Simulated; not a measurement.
The first iterations of a band of GaH4N + H4Si (11 atoms, charge 0, multiplicity 1).

Computed with RKS PBE0-D4/def2-SVP.

```json
{
 "movable images": "7",
 "climbing image": "yes",
 "spring": "5.0 eV/Å²",
 "optimiser": "quadratic models (default)",
 "start path": "through a guess of the saddle point",
 "force threshold": "0.05 eV/Å",
 "iteration limit": "49",
 "end points": "relaxed"
}
```

Initial state:

```xyz
11
Properties=species:S:1:pos:R:3
Ga 0.254 -0.127 0.554
N 0.004 -1.255 1.950
H -0.901 -1.580 2.265
H 0.749 -1.592 2.548
H 1.726 0.267 0.205
H -1.023 0.303 -0.246
Si -0.502 3.314 0.968
H -1.988 3.196 0.965
H -0.089 4.567 1.667
H 0.022 3.311 -0.428
H 0.080 2.146 1.710
```

Final state:

```xyz
11
Properties=species:S:1:pos:R:3
Ga 0.193 0.605 0.194
N -0.135 -0.218 2.171
H -0.838 -0.957 2.138
H 0.726 -0.626 2.535
H 1.729 0.252 0.053
H -0.842 -0.291 -0.600
Si -0.401 2.912 0.616
H -1.818 3.060 1.102
H 0.448 3.534 1.691
H -0.275 3.801 -0.586
H -0.454 0.478 2.846
```

| iteration | highest image above the first end (eV) | largest band force component (eV/Å) |
| --- | --- | --- |
| 1 | 3.203 | 5.786 |
| 2 | 1.686 | 2.838 |
| 3 | 1.321 | 3.575 |
| 4 | 1.163 | 2.171 |
| 5 | 0.783 | 2.004 |
| 6 | 0.778 | 1.781 |
| 7 | 1.175 | 0.916 |
| 8 | 1.441 | 1.877 |
| 9 | 1.190 | 1.277 |

Q: Does the band converge within its limit, and where does its top end?

A: The run converged. It ended after 28 iterations with the highest image 1.138 eV above the first end. A structure lower than the last end lies on the path between it and the top, so the climb from that side starts below the end, which may itself be a saddle point or a shallow side well. Neighbouring images differ by up to 1.6 eV, so the band resolves the path poorly. A vibrational analysis at the climbing image gives one clearly imaginary mode, 1348i cm⁻¹: a first-order saddle point. The orbitals stay closed-shell, which can raise the energy where a bond breaks towards radicals; this wasn't checked here.

Time of the run: 13 min on 2 threads of AMD EPYC 7R43 64-Core Processor (Zen 3), on a shared host, peak memory 0.26 GiB.
